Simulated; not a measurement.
The bohrium ion Bh3+, 104 electrons, occupied as [Rn] 5f13.5 6d4 7s0.5 (fractional occupations, a model configuration).

All-electron calculation, scalar-relativistic Kohn-Sham, r2SCAN, spin-polarised, spherical densities, finite nucleus; open shells are filled with parallel spins first (spin-orbit coupling, left out, can overturn this in heavy ions); meta-GGA in the generalised Kohn-Sham scheme; Fermi nuclear charge, rms radius 5.97 fm (estimated from 0.836 A^(1/3) + 0.57 fm). Program: a radial shooting solver on a logarithmic mesh with Libxc functionals.

Energy parts (eV):
| part | energy |
|---|---|
| total | -1128796.94 |
| kinetic | 1439837.72 |
| electron-nucleus | -2956438.79 |
| Hartree | 404782.70 |
| exchange-correlation | -16978.58 |

Orbitals (lengths in bohr, moments of r in powers of bohr; r(max) is where P^2 peaks):
| orbital | occ. | eigenvalue (eV) | r(max) | <r^2> | <1/r> | <r^4> |
|---|---|---|---|---|---|---|
| 1s down | 1 | -170070.9 | 0.005937 | 0.0001649 | 166.9 | 8.311e-08 |
| 1s up | 1 | -170070.9 | 0.005937 | 0.0001649 | 166.9 | 8.311e-08 |
| 2s up | 1 | -33928.16 | 0.03746 | 0.002411 | 39.44 | 0.00001044 |
| 2s down | 1 | -33927.97 | 0.03746 | 0.002411 | 39.44 | 0.00001044 |
| 2p up | 3 | -26299.24 | 0.03389 | 0.002397 | 29.47 | 0.00001162 |
| 2p down | 3 | -26299.07 | 0.03389 | 0.002397 | 29.47 | 0.00001161 |
| 3s up | 1 | -9013.447 | 0.1076 | 0.01558 | 14.23 | 0.0003685 |
| 3s down | 1 | -9013.271 | 0.1076 | 0.01558 | 14.23 | 0.0003685 |
| 3p up | 3 | -6957.908 | 0.1146 | 0.01807 | 11.51 | 0.0005120 |
| 3p down | 3 | -6957.710 | 0.1146 | 0.01807 | 11.51 | 0.0005120 |
| 3d up | 5 | -5581.193 | 0.09472 | 0.01534 | 10.43 | 0.0004085 |
| 3d down | 5 | -5580.955 | 0.09472 | 0.01534 | 10.43 | 0.0004085 |
| 4s up | 1 | -2535.295 | 0.2385 | 0.06988 | 6.228 | 0.006952 |
| 4s down | 1 | -2535.104 | 0.2385 | 0.06988 | 6.227 | 0.006953 |
| 4p up | 3 | -1867.256 | 0.2629 | 0.08609 | 5.200 | 0.01072 |
| 4p down | 3 | -1867.134 | 0.2629 | 0.08609 | 5.200 | 0.01072 |
| 4d up | 5 | -1340.274 | 0.2655 | 0.09295 | 4.666 | 0.01310 |
| 4d down | 5 | -1340.101 | 0.2655 | 0.09295 | 4.666 | 0.01310 |
| 4f up | 7 | -833.1271 | 0.2254 | 0.08550 | 4.312 | 0.01242 |
| 4f down | 7 | -832.8751 | 0.2254 | 0.08549 | 4.312 | 0.01241 |
| 5s up | 1 | -648.4779 | 0.4802 | 0.2773 | 2.909 | 0.1067 |
| 5s down | 1 | -647.7271 | 0.4801 | 0.2773 | 2.909 | 0.1067 |
| 5p up | 3 | -431.0315 | 0.5434 | 0.3644 | 2.427 | 0.1874 |
| 5p down | 3 | -430.2365 | 0.5434 | 0.3645 | 2.426 | 0.1875 |
| 5d up | 5 | -243.3004 | 0.5997 | 0.4763 | 2.064 | 0.3359 |
| 5d down | 5 | -242.5064 | 0.5998 | 0.4760 | 2.064 | 0.3349 |
| 6s up | 1 | -131.9159 | 0.9764 | 1.239 | 1.282 | 2.181 |
| 6s down | 1 | -130.4005 | 0.9735 | 1.217 | 1.294 | 2.091 |
| 6p up | 3 | -77.2134 | 1.185 | 1.944 | 0.9878 | 5.513 |
| 6p down | 3 | -74.2587 | 1.174 | 1.874 | 1.008 | 5.095 |
| 5f up | 7 | -70.2652 | 0.6829 | 0.7987 | 1.586 | 1.142 |
| 5f down | 6.5 | -69.1428 | 0.6824 | 0.7825 | 1.596 | 1.075 |
| 6d up | 4 | -34.0268 | 1.574 | 3.852 | 0.6868 | 23.07 |
| 7s up | 0.5 | -33.3100 | 2.207 | 6.373 | 0.5351 | 57.13 |
| 6d down | 0 | -29.4086 | 1.536 | 3.842 | 0.6983 | 23.83 |
| 7s down | 0 | -28.3209 | 2.236 | 6.902 | 0.5129 | 68.70 |

The highest occupied level is 7s up at -33.310 eV. The density falls to 0.001 e/bohr^3 at r = 3.69 bohr. The spin density at the nucleus is 536.3 e/bohr^3 (1s 2.9, 2s -13.2, 3s -3.2, 4s 28.1, 5s -25.8, 6s -168.2, 7s 715.7). Summed over all electrons, <r^2> = 53.78 bohr^2, which gives a Langevin (diamagnetic) susceptibility term of -42.6 x 10^-6 cm^3/mol. The electron density at the nucleus is 2.566e+07 e/bohr^3 (large components only). Spin moment in Bohr magnetons: 5.

Run time: the calculation behind this needed 0.41 s of wall time on one thread (processor not recorded).
